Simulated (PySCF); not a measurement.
Geometries of 2 isomers of C3H10O2Si, from PBE0-D3(BJ)/def2-SVP geometry optimisation, gas phase (PySCF 2.14.0). One conformer each, no zero-point energy, no frequencies.

Question: Which isomer lies lower at this level?
A.
```xyz
16
angstrom
C     -2.067   -0.959   -0.795
O     -1.238    0.163   -0.660
Si    -0.293    0.462    0.677
C      0.564    2.076    0.340
O      0.778   -0.790    0.918
C      1.795   -1.131    0.017
H     -2.378   -1.048   -1.848
H     -2.979   -0.869   -0.178
H     -1.553   -1.894   -0.510
H     -1.117    0.468    1.917
H      1.255    2.333    1.157
H     -0.171    2.888    0.239
H      1.138    2.024   -0.598
H      2.254   -2.078    0.340
H      2.591   -0.365   -0.017
H      1.414   -1.271   -1.011
```
B.
```xyz
16
angstrom
C     -1.468   -1.254   -0.374
C     -0.631   -0.137    0.218
C     -1.330    1.211    0.160
O      0.590   -0.083   -0.495
Si     2.058    0.434    0.075
O      3.257   -0.527   -0.539
H     -1.683   -1.045   -1.433
H     -2.422   -1.360    0.164
H     -0.927   -2.210   -0.318
H     -0.420   -0.377    1.280
H     -0.712    1.996    0.623
H     -1.514    1.495   -0.888
H     -2.294    1.181    0.689
H      2.398    1.802   -0.391
H      1.983    0.379    1.572
H      3.146   -1.475   -0.419
```

Answer: B. That is `CC(C)O[SiH2]O`, 5.0 kcal/mol below the other.

| SMILES | atoms numbered as above | E (Eh) | relative (kcal/mol) | relative (kJ/mol) | dipole (D) |
| --- | --- | --- | --- | --- | --- |
| CC(C)O[SiH2]O | [CH3:1][CH:2]([CH3:3])[O:4][SiH2:5][OH:6] | -559.64224 | 0.0 | 0.0 | 2.12 |
| CO[SiH](C)OC | [CH3:1][O:2][SiH:3]([CH3:4])[O:5][CH3:6] | -559.63420 | 5.0 | 21.1 | 0.89 |

As drawn, the lower has an O–H bond, which the higher lacks; the higher has an Si–C bond, which the lower lacks.

Of two timed runs behind this (PBE0-D3(BJ)/def2-SVP geometry optimisation; inputs of 16 atoms), the shorter took 67 s of wall time and the longer 3.2 min, on one thread of Arm Neoverse N1 (where recorded). Some hosts were shared with other jobs, which can slow a run.
